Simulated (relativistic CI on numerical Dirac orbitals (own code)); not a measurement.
Radial Dirac CI calculation of Ru+.

Command:

```sh
python run_levels.py task.json out
```

Input:

```
atom Ru  Z=44  charge=1  electrons=43
nucleus A=102  rms_radius_fm=4.4809
hamiltonian dirac-coulomb  breit=on  qed=on  c_scale=1
orbitals kli  potential=per-configuration
slater_scale 1
correlation none
mixing on
grid step=0.0125 r_max=100.6
scf mixing=0.4 start=green max_iterations=150 tolerance=2e-08 node_fill=0
configurations
  [Kr] 4d7
  [Kr] 4d6 5s
  [Kr] 4d6 5p
  [Kr] 4d5 5s2
end
```

Output:

```
SCF 1: [Kr] 4d7
 iter      energy (Ha)   residual   last orbital (Ha)
    1     -4521.096541   1.53e+00     -1.27225
    2     -4528.411774   4.38e-01     -0.67582
    3     -4528.970008   1.47e-01     -0.62230
    4     -4529.028494   3.02e-02     -0.67391
    5     -4529.031097   1.64e-02     -0.66320
    6     -4529.031878   1.53e-03     -0.64700
    7     -4529.031920   7.26e-05     -0.64845
    8     -4529.031918   8.07e-05     -0.64849
    9     -4529.031919   2.60e-06     -0.64842
   10     -4529.031919   3.20e-06     -0.64842
   11     -4529.031919   2.67e-08     -0.64842
   12     -4529.031919   5.72e-09     -0.64842
SCF 2: [Kr] 4d6 5s
 iter      energy (Ha)   residual   last orbital (Ha)
    1     -4521.831468   1.46e+00     -0.72053
    2     -4528.294663   4.47e-01     -0.55910
    3     -4528.887533   1.44e-01     -0.53144
    4     -4528.947057   2.53e-02     -0.53414
    5     -4528.948294   1.61e-02     -0.52907
    6     -4528.948300   5.72e-04     -0.52194
    7     -4528.948328   1.33e-04     -0.52172
    8     -4528.948341   1.09e-04     -0.52171
    9     -4528.948342   2.42e-06     -0.52166
   10     -4528.948342   4.91e-06     -0.52167
   11     -4528.948342   3.33e-08     -0.52166
   12     -4528.948342   2.88e-08     -0.52166
   13     -4528.948342   2.48e-10     -0.52166
SCF 3: [Kr] 4d6 5p
 iter      energy (Ha)   residual   last orbital (Ha)
    1     -4521.754592   1.45e+00     -0.47612
    2     -4528.129967   4.47e-01     -0.37892
    3     -4528.728985   1.44e-01     -0.36199
      ... 9 steps not shown
SCF 4: [Kr] 4d5 5s2
 iter      energy (Ha)   residual   last orbital (Ha)
    1     -4522.362960   1.37e+00     -0.72053
    2     -4528.086673   4.55e-01     -0.58131
    3     -4528.718260   1.36e-01     -0.55774
    4     -4528.771439   2.11e-02     -0.56491
    5     -4528.772001   1.26e-02     -0.55541
    6     -4528.772193   7.55e-04     -0.55526
    7     -4528.772236   1.28e-04     -0.55555
    8     -4528.772237   6.12e-05     -0.55552
    9     -4528.772239   4.52e-06     -0.55549
   10     -4528.772238   3.08e-07     -0.55550
   11     -4528.772238   1.20e-08     -0.55550
orbital energies (Ha): 3p3/2 -16.7488  3d3/2 -10.6990  3d5/2 -10.5398  4s -3.2585  4p1/2 -2.2481  4p3/2 -2.1270  4d3/2 -0.6604  4d5/2 -0.6484
configuration averages (Ha): Dirac-Coulomb, Breit, QED
  4d7                          -4529.031919    2.846653    1.901188
  4d6 5s                       -4528.948342    2.847232    1.901605
  4d6 5p                       -4528.789802    2.847156    1.901274
  4d5 5s2                      -4528.772238    2.847878    1.902094
levels: no., configuration, term, J, E (cm-1), weight
   1 4d7                    4F   9/2              0.0  0.96
   2 4d7                    4F   7/2           1339.6  0.97
   3 4d7                    4F   5/2           2241.7  0.96
   4 4d7                    4F   3/2           2823.5  0.96
   5 4d6 5s                 6D   9/2           4212.5  0.99
   6 4d6 5s                 6D   7/2           5118.0  0.99
   7 4d6 5s                 6D   5/2           5717.9  0.98
   8 4d6 5s                 6D   3/2           6124.7  0.98
   9 4d6 5s                 6D   1/2           6367.3  0.98
  10 4d7                    4P   5/2          10195.7  0.82
  11 4d7                    4P   3/2          10701.9  0.78
  12 4d7                    4P   1/2          11468.7  0.83
  13 4d7                    2G   9/2          12705.4  0.90
  14 4d7                    2G   7/2          13901.6  0.94
lowest total energy -4524.364904 Ha
end: converged
```

Against the reference input this run has: node fill of the KLI weights 0. The reference run ends at -4524.367569 Ha with Breit and QED terms.

With so few configurations and no correlation, terms lie too far apart (by 10 to 50 % or more near neutrality), their order can be wrong, and levels of other configurations are missing. Terms and fine structure of an open d or f shell near neutrality can be off by tens of per cent either way.

Run time about 0.29 s of CPU on one thread of Neoverse-V2 (shared host).
